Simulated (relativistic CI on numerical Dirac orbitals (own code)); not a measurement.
## Slater and spin-orbit integrals, Fl⁺

Calculated at this level of theory: Dirac-Coulomb-Breit CI, orbitals from a KLI potential per configuration, a model potential for QED, valence Slater integrals scaled by 0.85, P86 correlation energy added to each configuration (own radial code, finite nucleus).

Slater integrals F^k, G^k are unscaled and averaged over j, outside the closed core [Rn] 5f14 6d10; ζ comes from projecting the Hamiltonian with its Breit term on Σ l·s of the shell.

- 7s2 7p: ζ(7p) = 28741 cm⁻¹; <r>(7p) = 3.151, <r^2>(7p) = 11.44 (bohr units).
- 7s2 7d: ζ(7d) = 376.9 cm⁻¹; <r>(7d) = 6.13, <r^2>(7d) = 42.26 (bohr units).
- 7s 7p2: F^2(7p,7p) = 33610, G^1(7s,7p) = 37867, ζ(7p) = 29286 cm⁻¹; <r>(7s) = 2.122, <r^2>(7s) = 5.049, <r>(7p) = 3.095, <r^2>(7p) = 11.02 (bohr units).

In this model ζ of a weakly bound d, f or g electron outside closed shells comes out too small, for d by up to a factor of two or three and at times with the wrong sign; that of an outer p electron is too small as well.

For a near-neutral ion this model can misplace configurations by up to about 10,000 cm⁻¹ (more where the count of f electrons changes) and terms by 10 to 25 % of their spread. Rates follow the energies as ν³ (E1, M1) or ν⁵ (E2), so they and the lifetimes can be off by large factors. The fine structure of a lone outer electron comes out too small, for d and f at times inverted, and misplaced configurations move strength between like terms.

Averages of the first 10 configurations, taken without configuration mixing, which lowers the lowest level and can move excited configurations by several eV; other configurations of the list can lie among them:

```
Configuration  Parity  States  Average energy above the lowest level (eV)
       7s2 7p     odd       6                                         3.7
       7s2 7d    even      10                                        11.6
       7s2 8s    even       2                                         9.5
       7s 7p2    even      30                                        16.2
       7s2 8p     odd       6                                        11.9
       7s2 9s    even       2                                        13.3
       7s2 8d    even      10                                        14.1
       7s2 9p     odd       6                                        14.2
       7s2 6f     odd      14                                        13.7
       7s2 7f     odd      14                                        15.1
```

Cost: the calculation behind this needed 4.4 s (wall time) on one thread (processor not recorded).
